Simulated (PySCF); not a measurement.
C2H10AlP, singlet, at a GFN2-xTB geometry (such geometries of metal compounds can be far from the true shape); PBE/6-31G, polarisability by finite fields (PySCF).

PySCF was given this input:
```python
from pyscf import gto, scf, dft

mol = gto.Mole()
mol.atom = '''
    Al   -0.451230   -0.090738    0.739907
    H    -1.346534   -1.329154    0.333554
    C     1.185519   -0.535119    1.788510
    H     1.405303   -1.609995    1.756412
    H     1.110349   -0.274678    2.850226
    H     2.087100   -0.028333    1.420599
    C    -1.322762    1.690584    0.531791
    H    -1.619360    2.147507    1.482566
    H    -2.238655    1.623442   -0.069313
    H    -0.683695    2.430310    0.032354
    P     0.449186   -0.418378   -1.637493
    H     0.700860   -1.776978   -1.668616
    H     1.249887   -0.137795   -2.738687
    H    -0.713603   -0.521866   -2.377301
'''
mol.basis = '6-31g'
mol.charge = 0
mol.spin = 0
mol.verbose = 4
mol.build()

mf = dft.RKS(mol)
mf.xc = 'pbe'
mf.conv_tol = 1e-6
mf.kernel()
h0, z, done = mf.get_hcore(), mol.intor('int1e_r')[2], []
def energy(F):
    f = mf.copy()
    f.scf_summary = {}
    f.get_hcore = lambda *a: h0 + F * z
    e = f.kernel(mf.make_rdm1())
    done.append(f.converged)
    return e
F = 2e-4
alpha = -(energy(F) + energy(-F) - 2 * mf.e_tot) / F**2
print('alpha_zz =', alpha)
```

Output, abridged:

```
PySCF version 2.14.0

[INPUT] verbose = 4
[INPUT] num. atoms = 14
[INPUT] num. electrons = 50
[INPUT] charge = 0
[INPUT] spin (= nelec alpha-beta = 2S) = 0
[INPUT] symmetry False subgroup None
[INPUT] Mole.unit = angstrom
[INPUT] Symbol           X                Y                Z      unit          X                Y                Z       unit  Magmom
[...]
nuclear repulsion = 208.479058320736
number of shells = 44
number of NR pGTOs = 176
number of NR cGTOs = 64
basis = 6-31g
ecp = {}

******** <class 'pyscf.dft.rks.RKS'> ********
method = RKS
initial guess = minao
damping factor = 0
level_shift factor = 0
DIIS = <class 'pyscf.scf.diis.CDIIS'>
diis_start_cycle = 1
diis_space = 8
diis_damp = 0
SCF conv_tol = 1e-06
SCF conv_tol_grad = None
SCF max_cycles = 50
direct_scf = True
direct_scf_tol = 1e-13
XC library pyscf.dft.libxc version 7.1.2
    S. Lehtola, C. Steigemann, M. J. T. Oliveira, and M. A. L. Marques,  SoftwareX 7, 1–5 (2018)
XC functionals = pbe
    J. P. Perdew, K. Burke, and M. Ernzerhof,  Phys. Rev. Lett. 77, 3865 (1996)
    J. P. Perdew, K. Burke, and M. Ernzerhof,  Phys. Rev. Lett. 78, 1396 (1997)
    J. P. Perdew, K. Burke, and M. Ernzerhof,  Phys. Rev. Lett. 77, 3865 (1996)
    J. P. Perdew, K. Burke, and M. Ernzerhof,  Phys. Rev. Lett. 78, 1396 (1997)
radial grids:
    Treutler-Ahlrichs [JCP 102, 346 (1995); DOI:10.1063/1.469408] (M4) radial grids

becke partition: Becke, JCP 88, 2547 (1988); DOI:10.1063/1.454033
pruning grids: <function nwchem_prune>
grids dens level: 3
symmetrized grids: False
atomic radii adjust function: <function treutler_atomic_radii_adjust>
small_rho_cutoff = 0
Set gradient conv threshold to 0.001
Initial guess from minao.
tot grids = 164680
init E= -665.260140752118
[...]
cycle= 1 E= -665.328332518344  delta_E= -0.0682  |g|= 0.681  |ddm|= 3.01
[...]
cycle= 2 E= -665.132704393435  delta_E= 0.196  |g|= 1.03  |ddm|= 1.88
[...]
cycle= 3 E= -665.459965024976  delta_E= -0.327  |g|= 0.0507  |ddm|= 1.23
[...]
cycle= 4 E= -665.460956500947  delta_E= -0.000991  |g|= 0.0178  |ddm|= 0.144
[...]
cycle= 5 E= -665.461120460749  delta_E= -0.000164  |g|= 0.00291  |ddm|= 0.0448
[...]
cycle= 6 E= -665.461124107242  delta_E= -3.65e-06  |g|= 0.000503  |ddm|= 0.00622
[...]
cycle= 7 E= -665.461124199904  delta_E= -9.27e-08  |g|= 0.000192  |ddm|= 0.00124
[...]
Extra cycle  E= -665.461124195246  delta_E= 4.66e-09  |g|= 0.000221  |ddm|= 0.000864
converged SCF energy = -665.461124195246

******** <class 'pyscf.dft.rks.RKS'> ********
method = RKS
initial guess = minao
damping factor = 0
level_shift factor = 0
DIIS = <class 'pyscf.scf.diis.CDIIS'>
diis_start_cycle = 1
diis_space = 8
diis_damp = 0
SCF conv_tol = 1e-06
SCF conv_tol_grad = None
SCF max_cycles = 50
direct_scf = True
direct_scf_tol = 1e-13
XC library pyscf.dft.libxc version 7.1.2
    S. Lehtola, C. Steigemann, M. J. T. Oliveira, and M. A. L. Marques,  SoftwareX 7, 1–5 (2018)
XC functionals = pbe
    J. P. Perdew, K. Burke, and M. Ernzerhof,  Phys. Rev. Lett. 77, 3865 (1996)
    J. P. Perdew, K. Burke, and M. Ernzerhof,  Phys. Rev. Lett. 78, 1396 (1997)
    J. P. Perdew, K. Burke, and M. Ernzerhof,  Phys. Rev. Lett. 77, 3865 (1996)
    J. P. Perdew, K. Burke, and M. Ernzerhof,  Phys. Rev. Lett. 78, 1396 (1997)
radial grids:
    Treutler-Ahlrichs [JCP 102, 346 (1995); DOI:10.1063/1.469408] (M4) radial grids

becke partition: Becke, JCP 88, 2547 (1988); DOI:10.1063/1.454033
pruning grids: <function nwchem_prune>
grids dens level: 3
symmetrized grids: False
atomic radii adjust function: <function treutler_atomic_radii_adjust>
small_rho_cutoff = 0
Overwritten attributes  get_hcore  of <class 'pyscf.dft.rks.RKS'>
Set gradient conv threshold to 0.001
init E= -665.460887314858
[...]
cycle= 1 E= -665.460888320712  delta_E= -1.01e-06  |g|= 0.000946  |ddm|= 0.00814
[...]
cycle= 2 E= -665.460888416573  delta_E= -9.59e-08  |g|= 0.000975  |ddm|= 0.00432
[...]
Extra cycle  E= -665.460888213735  delta_E= 2.03e-07  |g|= 0.00134  |ddm|= 0.00377
converged SCF energy = -665.460888213735

******** <class 'pyscf.dft.rks.RKS'> ********
method = RKS
initial guess = minao
damping factor = 0
level_shift factor = 0
DIIS = <class 'pyscf.scf.diis.CDIIS'>
diis_start_cycle = 1
diis_space = 8
diis_damp = 0
SCF conv_tol = 1e-06
SCF conv_tol_grad = None
SCF max_cycles = 50
direct_scf = True
direct_scf_tol = 1e-13
XC library pyscf.dft.libxc version 7.1.2
    S. Lehtola, C. Steigemann, M. J. T. Oliveira, and M. A. L. Marques,  SoftwareX 7, 1–5 (2018)
XC functionals = pbe
    J. P. Perdew, K. Burke, and M. Ernzerhof,  Phys. Rev. Lett. 77, 3865 (1996)
    J. P. Perdew, K. Burke, and M. Ernzerhof,  Phys. Rev. Lett. 78, 1396 (1997)
    J. P. Perdew, K. Burke, and M. Ernzerhof,  Phys. Rev. Lett. 77, 3865 (1996)
    J. P. Perdew, K. Burke, and M. Ernzerhof,  Phys. Rev. Lett. 78, 1396 (1997)
radial grids:
    Treutler-Ahlrichs [JCP 102, 346 (1995); DOI:10.1063/1.469408] (M4) radial grids

becke partition: Becke, JCP 88, 2547 (1988); DOI:10.1063/1.454033
pruning grids: <function nwchem_prune>
grids dens level: 3
symmetrized grids: False
atomic radii adjust function: <function treutler_atomic_radii_adjust>
small_rho_cutoff = 0
Set gradient conv threshold to 0.001
init E= -665.461361075636
[...]
cycle= 1 E= -665.461362102734  delta_E= -1.03e-06  |g|= 0.000955  |ddm|= 0.00848
[...]
cycle= 2 E= -665.461362246619  delta_E= -1.44e-07  |g|= 0.000896  |ddm|= 0.00482
[...]
Extra cycle  E= -665.46136216623  delta_E= 8.04e-08  |g|= 0.0011  |ddm|= 0.00421
converged SCF energy = -665.46136216623
alpha_zz = 49.73680347575282
```
